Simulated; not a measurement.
Values are calculated unless marked as measured or tabulated.
All-electron atom: Cm+ in [Rn] 5f7 7s2. Code: a radial shooting solver on a logarithmic mesh with Libxc functionals. Model: non-relativistic Kohn-Sham, LB94 model potential, spin-polarised, spherical densities, point nucleus; open shells are filled with parallel spins first (spin-orbit coupling, left out, can overturn this in heavy ions); relativity is left out, which matters for an element this heavy.

Normalised radial functions P(r) = r R(r), r in bohr:

r,7s up
0.0007229,0.0098
0.0009955,0.0131
0.001371,0.0173
0.001888,0.0227
0.0026,0.0290
0.003552,0.0359
0.004891,0.0426
0.006736,0.0472
0.009276,0.0466
0.01277,0.0364
0.01759,0.0129
0.02423,-0.0235
0.03336,-0.0618
0.04595,-0.0763
0.06327,-0.0376
0.08644,0.0472
0.119,0.1077
0.1639,0.0419
0.2258,-0.1104
0.3109,-0.1245
0.4282,0.0852
0.5896,0.2097
0.812,-0.0150
1.118,-0.3062
1.54,-0.2160
2.121,0.2267
2.897,0.5723
3.99,0.5607
5.494,0.3139
7.566,0.0930
10.42,0.0120

7s up: eigenvalue -12.810 eV, 6 radial nodes at r = 0.0199, 0.0735, 0.179, 0.383, 0.801, 1.83 bohr, <r> = 3.74 bohr, 90 % of the charge inside 5.37 bohr.

Timing: the run behind this needed 0.36 s (wall time) on one thread (processor not recorded).
